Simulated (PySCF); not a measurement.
States of one metal complex from SC-NEVPT2 in the d shell, PySCF, above the ground state:

| 2S+1 | degeneracy | energy / cm⁻¹ | f (electric dipole) |
| --- | --- | --- | --- |
| 4 | 1 | 0 | – |
| 2 | 2 | 13985 | – |
| 2 | 1 | 14778 | – |
| 2 | 2 | 14888 | – |
| 4 | 1 | 16487 | 0 |
| 4 | 2 | 16637 | 0 |
| 2 | 2 | 20742 | – |
| 2 | 1 | 20930 | – |
| 4 | 2 | 23960 | 0 |
| 4 | 1 | 24033 | 0 |
| 2 | 1 | 27964 | – |
| 2 | 1 | 30828 | – |

Problem. Which of these complexes, all computed at model or optimised geometries, gave the data?
A. CoBr2 (d7, linear)
B. [Cr(CN)5]2- (d3, square pyramidal)
C. [V(NH3)6]2+ (d3, octahedral)
D. [Cr(NCH)4]3+ (d3, tetrahedral)

Solution. C. [V(NH3)6]2+ (d3, octahedral) has 4Ag (from 4A2g), then 2Eg at 13985, 2Ag (from 2T1g) at 14778 cm⁻¹ (NEVPT2). The others: [Cr(CN)5]2- (d3, square pyramidal) has 4B1, then 2A1 at 15890, 2B1 at 16187 cm⁻¹ (NEVPT2); [Cr(NCH)4]3+ (d3, tetrahedral) has 4T1, then 2E at 6933, 4T2 at 8818 cm⁻¹ (NEVPT2); CoBr2 (d7, linear) has 4Φg, then 4Δg at 833, 4Πg at 1653 cm⁻¹ (NEVPT2).

The d shell alone is too small an active space for [Cr(CN)5]2- (an active orbital has only 0.69 squared overlap with the free ion's shell): its levels, fitted parameters, g values and moments show what this model gives and aren't sound predictions.

On [V(NH3)6]2+: NEVPT2 lifts 4Eg (from 4T2g) from 14158 to 16637 cm⁻¹; on the d shell alone it tends to overshoot states that fill the eg-type orbitals.

Time and hardware: 4 timed runs behind this (inputs of 3 to 25 atoms) took 7.1 to 27 s of wall time each, on one thread of various AMD EPYC, Arm Neoverse and Intel Xeon processors. The hosts were shared, so the times are rough.
